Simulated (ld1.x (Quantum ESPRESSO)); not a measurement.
**Pseudopotential generation for Ra (Z = 88): TM, LDA (PZ), scalar-relativistic.**

* Element: Ra
* Generator: ld1.x (Quantum ESPRESSO) 7.5
* Type: norm-conserving Troullier–Martins (Kleinman–Bylander form)
* Functional: LDA (PZ)
* Relativity: scalar-relativistic
* Frozen core: [Xe] 4f14 5d10
* Valence charge: 10
* Reference configuration: 6s2 6p6 6d0 7s2 7p0
* Partial waves: 6s (bound): rc 2.40 bohr; 6p (bound): rc 2.20 bohr; 6d (bound, empty): rc 4.20 bohr
* Local potential: all-electron potential smoothed inside 1.80 bohr (lloc = -2)
* Core correction: Bessel-smoothed model core inside 2.25 bohr

Occupied shells without a wave of their own: 7s. They enter only through the test configuration that unscreens the potential, and ld1.x also counts them in the model core charge.

Problem. Estimate the cutoffs (Ry, on a coarse ladder) from which the occupation-weighted sum of valence levels, in a spherical-Bessel basis at the reference potential, stays within 10 and 1 mRy of its value at 400 Ry.

Solution. 30 Ry and 45 Ry.

Problem. What does a ghost test show?

Solution. No extra level below or beside the all-electron valence levels (s, p, d, f tested).

Its largest configuration-test error is -2517 meV (6s2 6p6 6d0 7s0 7p0), which is poor. 1 of 9 tests not solved or not reliable. Not counted: 6s2 6p6 6d0 7s0 7p2 (solver errors, printed error -11.4 eV).

ld1.x takes every shell without a wave as core, so the model core holds the 7s electrons as well and exchange and correlation see them twice. This cancels in the reference configuration, but the file is broken for other ones, and its errors say nothing about a proper core correction.

The calculation behind this took 4.4 s of wall time on one thread (processor not recorded).
